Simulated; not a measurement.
Nudged elastic band run: BClFH4N

Input:

```yaml
crystal:
  periodic: [false, false, false]
  atoms:
    - { symbol: B, position_ang: [0.015594, -0.553122, 0.293541] }
    - { symbol: "N", position_ang: [0.029647, -0.602205, 1.678597] }
    - { symbol: H, position_ang: [-0.769505, -0.845627, 2.223539] }
    - { symbol: H, position_ang: [0.855256, -0.395586, 2.202503] }
    - { symbol: F, position_ang: [1.101637, -0.22965, -0.377987] }
    - { symbol: Cl, position_ang: [-1.45503, -0.928231, -0.632189] }
    - { symbol: H, position_ang: [-0.533043, 3.144901, 0.460801] }
    - { symbol: H, position_ang: [-0.502656, 2.863319, 1.151594] }
basis:
  gaussian: { orbitals: def2-SVP }
hamiltonian:
  xc: hf
neb:
  order_check: false
  images: 5
  f_tol: 0.05
  max_iterations: 60
  spring: { min: 2.0, max: 10.0 }
  final_atoms:
    - { symbol: B, position_ang: [-0.11457004, 0.43431771, 0.05365941] }
    - { symbol: "N", position_ang: [-0.12037226, 0.31776749, 1.72513015] }
    - { symbol: H, position_ang: [-0.84248474, -0.31288997, 2.03661802] }
    - { symbol: H, position_ang: [0.77367848, -0.04630268, 2.01997469] }
    - { symbol: F, position_ang: [1.12830481, -0.01149174, -0.29020224] }
    - { symbol: Cl, position_ang: [-1.4726618, -0.72512418, -0.49330359] }
    - { symbol: H, position_ang: [-0.34814554, 1.58433817, -0.21600423] }
    - { symbol: H, position_ang: [-0.26184891, 1.21318421, 2.16452679] }
  initial_path:
    images:
      - { positions_ang: [[0.015594, -0.553122, 0.293541], [0.029647, -0.602205, 1.678597], [-0.769505, -0.845627, 2.223539], [0.855256, -0.395586, 2.202503], [1.101637, -0.22965, -0.377987], [-1.45503, -0.928231, -0.632189], [-0.533043, 3.144901, 0.460801], [-0.502656, 2.863319, 1.151594]] }
      - { positions_ang: [[0.01074913, -0.37412545, 0.197699], [0.02036986, -0.39460564, 1.75428463], [-0.80424252, -0.64522834, 2.29610305], [0.86276088, -0.16168862, 2.27829883], [1.11571951, -0.16098237, -0.47013068], [-1.50671788, -0.63265266, -0.72913504], [-0.50150637, 2.54213225, 0.45717593], [-0.45523261, 2.28094982, 1.21610329]] }
      - { positions_ang: [[0.00590425, -0.1951289, 0.101857], [0.01109273, -0.18700627, 1.82997225], [-0.83898005, -0.44482968, 2.3686671], [0.87026577, 0.07220875, 2.35409466], [1.12980203, -0.09231474, -0.56227436], [-1.55840576, -0.33707431, -0.82608109], [-0.46996975, 1.93936351, 0.45355086], [-0.40780922, 1.69858065, 1.28061258]] }
      - { positions_ang: [[0.00105938, -0.01613235, 0.006015], [0.00181559, 0.02059309, 1.90565988], [-0.87371757, -0.24443102, 2.44123115], [0.87777065, 0.30610613, 2.42989049], [1.14388454, -0.02364711, -0.65441804], [-1.61009363, -0.04149597, -0.92302713], [-0.43843312, 1.33659476, 0.44992578], [-0.36038584, 1.11621147, 1.34512187]] }
      - { positions_ang: [[-0.03748376, 0.13401767, 0.02189647], [-0.03891369, 0.11965122, 1.8454833], [-0.86330663, -0.26725067, 2.30636011], [0.84307326, 0.18863652, 2.29325189], [1.1386913, -0.01959532, -0.53301277], [-1.56428302, -0.26937204, -0.77978595], [-0.40833726, 1.4191759, 0.22794911], [-0.3275402, 1.14853572, 1.61825684]] }
      - { positions_ang: [[-0.0760269, 0.28416769, 0.03777794], [-0.07964297, 0.21870935, 1.78530673], [-0.85289568, -0.29007032, 2.17148907], [0.80837587, 0.07116692, 2.15661329], [1.13349805, -0.01554353, -0.41160751], [-1.51847241, -0.49724811, -0.63654477], [-0.3782414, 1.50175703, 0.00597244], [-0.29469455, 1.18085996, 1.89139181]] }
      - { positions_ang: [[-0.11457004, 0.43431771, 0.05365941], [-0.12037226, 0.31776749, 1.72513015], [-0.84248474, -0.31288997, 2.03661802], [0.77367848, -0.04630268, 2.01997469], [1.12830481, -0.01149174, -0.29020224], [-1.4726618, -0.72512418, -0.49330359], [-0.34814554, 1.58433817, -0.21600423], [-0.26184891, 1.21318421, 2.16452679]] }
```

Command:

```bash
$ dft run input.yaml --threads 1 --pin off --max-ram 2048MiB --backend cpu --events-out ev --progress --plain --runs-dir out
```

Output, in part (warnings, iteration lines, the closing report on the highest movable image, with atoms numbered from 0):

```
NEB end point (image 0): max|allowed force component| = 1.793e-2 eV/Å (the criterion of neb.relax_end_points is 1.000e-2)
NEB end point (image 6): max|allowed force component| = 5.797e-3 eV/Å (the criterion of neb.relax_end_points is 1.000e-2)
NEB iter   1: max|band force component| = 4.839e0 eV/Å  barrier→ = 5.2139 eV  barrier← = 5.0613 eV  Δτ_max = 0.2000 Å  (251 SCF iters)
NEB iter   2: max|band force component| = 2.622e0 eV/Å  barrier→ = 3.4052 eV  barrier← = 3.2526 eV  Δτ_max = 0.2000 Å  (174 SCF iters)
NEB iter   3: max|band force component| = 3.183e0 eV/Å  barrier→ = 2.5479 eV  barrier← = 2.3953 eV  Δτ_max = 0.1003 Å  (175 SCF iters)
NEB iter   4: max|band force component| = 7.885e-1 eV/Å  barrier→ = 2.2925 eV  barrier← = 2.1399 eV  Δτ_max = 0.0792 Å  (172 SCF iters)
NEB iter   5: max|band force component| = 1.858e0 eV/Å  barrier→ = 2.2118 eV  barrier← = 2.0592 eV  CI = image 3  Δτ_max = 0.1579 Å  (177 SCF iters)
NEB iter   6: max|band force component| = 1.433e0 eV/Å  barrier→ = 2.4933 eV  barrier← = 2.3407 eV  CI = image 3  Δτ_max = 0.0709 Å  (176 SCF iters)
NEB iter   7: max|band force component| = 6.099e-1 eV/Å  barrier→ = 2.4879 eV  barrier← = 2.3352 eV  CI = image 3  Δτ_max = 0.0299 Å  (176 SCF iters)
NEB iter   8: max|band force component| = 2.132e-1 eV/Å  barrier→ = 2.4796 eV  barrier← = 2.3270 eV  CI = image 3  Δτ_max = 0.0113 Å  (169 SCF iters)
NEB iter   9: max|band force component| = 1.148e-1 eV/Å  barrier→ = 2.4789 eV  barrier← = 2.3262 eV  CI = image 3  Δτ_max = 0.0036 Å  (151 SCF iters)
NEB iter  10: max|band force component| = 7.982e-2 eV/Å  barrier→ = 2.4786 eV  barrier← = 2.3260 eV  CI = image 3  Δτ_max = 0.0057 Å  (129 SCF iters)
NEB iter  11: max|band force component| = 3.860e-2 eV/Å  barrier→ = 2.4784 eV  barrier← = 2.3258 eV  CI = image 3  Δτ_max = 0.0000 Å  (309 SCF iters)
Total energy: -17419.45697051 eV, -640.1532363342 hartree
Atom 0 at    -0.100364     0.258779     0.246540 Å, force    -0.014555     0.011983     0.011579 eV/Å
Atom 1 at    -0.090525     0.110000     1.782342 Å, force     0.016242    -0.011620     0.010167 eV/Å
Atom 2 at    -0.832040    -0.415686     2.207014 Å, force    -0.002204     0.007645     0.005211 eV/Å
Atom 3 at     0.807046    -0.091233     2.186488 Å, force    -0.002554    -0.008123     0.000387 eV/Å
Atom 4 at     1.092202     0.064140    -0.328971 Å, force     0.001181    -0.000421    -0.000777 eV/Å
Atom 5 at    -1.560567    -0.439052    -0.571358 Å, force     0.010382     0.003554    -0.002671 eV/Å
Atom 6 at    -0.302789     1.651219     0.265243 Å, force    -0.005246    -0.000356     0.013542 eV/Å
Atom 7 at    -0.271062     1.315634     1.213102 Å, force    -0.003245    -0.002662    -0.037438 eV/Å
Dipole moment:     0.062679     0.121776     0.787357 e Å
```

It converged. Another band between the same ends (5 images) ends at a top of the same energy, where a vibrational analysis finds 1 clearly imaginary mode. The orbitals stay closed-shell, which can raise the energy where a bond breaks towards radicals; this wasn't checked here.

Final band (atoms are numbered from 1 in the order of the input):

| image | path coordinate (Å) | energy (kcal/mol) | H7–H8 (Å) | B1–H7 (Å) | N2–H8 (Å) |
| --- | --- | --- | --- | --- | --- |
| 0 | 0.00 | 0.0 | 0.75 | 3.74 | 3.55 |
| 1 | 1.66 | 6.8 | 0.74 | 2.33 | 2.34 |
| 2 | 2.29 | 34.0 | 0.78 | 1.73 | 1.75 |
| 3 | 2.71 | 57.2 | 1.01 | 1.41 | 1.35 |
| 4 | 2.97 | 42.5 | 1.27 | 1.30 | 1.12 |
| 5 | 3.31 | 17.5 | 1.66 | 1.22 | 1.01 |
| 6 | 3.96 | 3.5 | 2.41 | 1.20 | 1.01 |

The run took 56 s on 1 thread of Arm Neoverse V2 (shared host), peak memory 0.14 GiB.
